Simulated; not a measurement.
WCp(NO)2(CN) (C₆H₅N₃O₂W), relaxed as a singlet with RKS r2SCAN-D4/def2-SVP, starting from the GFN2-xTB geometry. Force threshold 0.03 eV/Å.

In the def2 sets W takes a core potential; there is no spin–orbit coupling. The restricted singlet is unstable towards broken spin symmetry in Hartree–Fock (as tested in another run); at r2SCAN-D4/def2-SVP this wasn't settled. The relaxation made no stability test and no search for a lower SCF solution.

Start:

Cartesian coordinates in Å:
```
W 0.043 -0.151 -0.732
C -0.389 1.326 1.015
C 0.817 0.653 1.343
C 0.536 -0.730 1.474
C -0.865 -0.909 1.275
C -1.434 0.356 0.996
H -0.528 2.402 1.017
H 1.763 1.130 1.567
H 1.215 -1.476 1.874
H -1.415 -1.822 1.469
H -2.494 0.575 0.935
N -0.921 0.423 -2.133
O -1.641 0.748 -3.002
N 0.314 -1.688 -1.621
O 0.399 -2.728 -2.158
C 1.807 0.692 -1.509
N 2.792 1.199 -1.809
```

| step | energy (eV) | largest force component (eV/Å) | SCF passes |
| --- | --- | --- | --- |
| 1 | -16674.2660 | 2.316 | 28 |
| 2 | -16674.6143 | 0.723 | 31 |
| 3 | -16674.6792 | 0.244 | 28 |
| 4 | -16674.6856 | 0.113 | 25 |
| 5 | -16674.6894 | 0.087 | 26 |
| 6 | -16674.6908 | 0.056 | 25 |
| 7 | -16674.6913 | 0.019 | 26 |

Force components are those of the run's own axes.

End:

```xyz
17

W     0.054   -0.151   -0.774
C    -0.412    1.340    1.054
C     0.813    0.686    1.372
C     0.560   -0.705    1.516
C    -0.837   -0.922    1.281
C    -1.436    0.341    0.997
H    -0.541    2.410    0.884
H     1.788    1.168    1.451
H     1.299   -1.469    1.758
H    -1.354   -1.882    1.329
H    -2.493    0.517    0.789
N    -1.000    0.496   -2.137
O    -1.778    0.928   -2.899
N     0.263   -1.787   -1.593
O     0.332   -2.888   -1.985
C     1.859    0.703   -1.398
N     2.884    1.216   -1.644
```

By distances, no bond broke or formed. The bond that changes most is W1–C4, from 2.33 to 2.41 Å (atoms count from 1).

No frequencies were taken in this run, so the end may be a saddle point.

Hardware: 2 threads of AMD EPYC 7R13 on a shared host and a share (18 GiB) of an NVIDIA H100 80GB HBM3. Wall time 15 s, peak host memory 0.91 GiB.
